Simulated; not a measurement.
Calculated with an electronic-structure code (gas phase, PBE0-D4/def2-TZVP geometries, no zero-point term in ΔE). CCSD(T)/CBS adds triple-zeta CCSD(T) − MP2 to the extrapolated MP2 energy (def2 sets, frozen cores). DFT in def2-TZVPP. B3LYP here is the variant with VWN-RPA as its local correlation; programs differ in this. For Ge outer-core shells are correlated without core-valence functions, which leaves a few kJ/mol of doubt a bond. Scalar relativity is left out up to krypton. One conformer a species, not always the lowest.

`C[B](C)[GeH3]` → `CC[BH][GeH3]`  (isomerisation)

```tsv
level	ΔE (eV)
PBE0-D4	0.65
B3LYP-D4	0.64
HF/def2-TZVPP	0.56
MP2/def2-TZVPP	0.63
SCS-MP2/def2-TZVPP	0.59
MP2/def2-QZVPP	0.63
SCS-MP2/def2-QZVPP	0.60
CCSD/CBS(def2)	0.61
```

Q: What does CCSD(T)/CBS give? (Best estimate.)

A: The calculation gave: +0.61 eV. The listed levels differ from it by 0.04, 0.03, -0.05, 0.02, -0.02, 0.02, -0.01, 0.00 eV.

Largest T1 diagnostic among the species: 0.011.

In def2-TZVPP, CCSD(T) changes the Hartree–Fock value by +0.05 eV (the triples alone add +0.01 eV) and MP2 changes it by +0.07 eV.

CCSD(T)/CBS has its own doubt, a few kJ/mol and more with outer-core shells, so smaller differences from it don't rank the levels.

Wall times of runs on species here (13 atoms): PBE0-D4/def2-TZVPP single point (2 runs), 2.6 to 3.5 s each; CCSD(T)/def2-TZVPP single point (2 runs), 2.7 to 4.3 min each. They ran on 4 threads of Arm Neoverse V1 (where recorded). Some hosts were shared, so the times are rough. The program was a development build.
